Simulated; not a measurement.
# Cost against result

Saddle point of CH4AlClF2, closed shell (AlClF₂ ([F][Al]([F])[Cl]) + CH₄ → CH₃AlF₂ ([CH3][Al]([F])[F]) + HCl (still joined by a long Al–Cl bond); bonds formed: Al1–C6, Cl2–H5; bonds broken: H5–C6; bonds weakened to dative contacts: Al1–Cl2), PBE0-D4/def2-TZVP structure:

```
9
angstrom
Al -0.8919 -0.2263 -0.5296
Cl 0.1420 -2.2624 0.1184
F -0.8762 -0.1876 -2.1737
F -2.3365 -0.1399 0.2504
H 0.6597 -0.9573 0.3895
C 0.6252 0.7283 0.3735
H 0.1636 1.2793 1.1975
H 1.5684 0.3365 0.7793
H 0.9455 1.4295 -0.4052
```

Barriers are electronic and count from the start structure reached by relaxing down the imaginary mode.

Basis: as named in each row; cores frozen in the correlated methods. B3LYP uses VWN-RPA correlation. Extrapolation: Hartree–Fock as exp(−7.88 √X), correlation as X^−2.97.

Times are rough, for one single point on 4 threads of a shared host (Arm Neoverse V2).

The estimate by CCSD(T) at an estimated basis limit (MP2 extrapolated from triple and quadruple zeta, plus CCSD(T) − MP2 in triple zeta) is 188.5 kJ/mol.

```csv
method,basis,time (s),barrier (kJ/mol),method less estimate
HF,STO-3G,under 1,296.9,108.4
PBE-D4,STO-3G,under 1,199.9,11.5
SPW92,def2-SVP,under 1,135.4,-53.1
B3LYP-D4,6-31G,under 1,193.0,4.5
PBE-D4,def2-SVP,under 1,153.9,-34.6
PBE0-D4,def2-SVP,under 1,168.8,-19.7
SPW92,def2-TZVPP,1,136.8,-51.7
PBE-D4,def2-TZVPP,2,155.4,-33.0
BLYP-D4,def2-TZVPP,2,169.3,-19.1
BHLYP-D4,def2-TZVPP,2,198.4,10.0
B3LYP-D4,def2-TZVPP,2,180.1,-8.4
CAM-B3LYP-D4,def2-TZVPP,2,184.5,-4.0
PBE0-D4,def2-TZVPP,2,169.9,-18.6
CCSD(T),def2-SVP,3,193.4,4.9
r2SCAN-D4,def2-TZVPP,3,170.4,-18.1
r2SCAN0-D4,def2-TZVPP,3,179.6,-8.9
RPA on PBE,def2-TZVPP,4,183.1,-5.3
B2PLYP,def2-TZVPP,4,185.9,-2.6
PBE-QIDH,def2-TZVPP,4,182.5,-6.0
wB97M-V,def2-SVP,4,179.3,-9.1
wB97X-V,def2-TZVPP,6,185.8,-2.7
wB97M-V,def2-TZVPP,6,183.6,-4.9
B97M-V,def2-TZVPP,7,184.9,-3.6
MP2,def2-QZVPP,13,185.2,-3.3
CCSD(T),def2-TZVPP,95,187.2,-1.3
```

All methods are single points on the PBE0-D4 structures.

The T1 diagnostic stays at or below 0.012.

Labels in which every atom is bracketed show which atoms are joined, not bond orders.
